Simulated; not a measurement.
Si VII, 8 electrons, occupied as 1s1 2s2 2p(1/2: 2, 3/2: 3) (not the ground configuration). Calculated with a radial shooting solver on a logarithmic mesh with Libxc functionals: Dirac Kohn-Sham, BLYP, spin-unpolarised, spherical densities, finite nucleus; Fermi nuclear charge, rms radius 3.1224 fm.

Unscreened Slater integrals over Kohn-Sham orbitals (eV). Large and small components are both included.

F0(2p3/2,2p3/2): 53.968
F2(2p3/2,2p3/2): 25.192
F0(2p3/2,2p1/2): 54.077
G2(2p3/2,2p1/2): 25.197
F0(2p3/2,2s1/2): 50.204
G1(2p3/2,2s1/2): 29.276
F0(2p3/2,1s1/2): 74.794
G1(2p3/2,1s1/2): 11.771
F0(2p1/2,2p1/2): 54.187
F0(2p1/2,2s1/2): 50.286
G1(2p1/2,2s1/2): 29.258
F0(2p1/2,1s1/2): 75.141
G1(2p1/2,1s1/2): 11.848
F0(2s1/2,2s1/2): 47.736
F0(2s1/2,1s1/2): 67.269
G0(2s1/2,1s1/2): 5.8450
F0(1s1/2,1s1/2): 235.10

Run time: the calculation behind this took 0.04 s of wall time on one thread (processor not recorded).
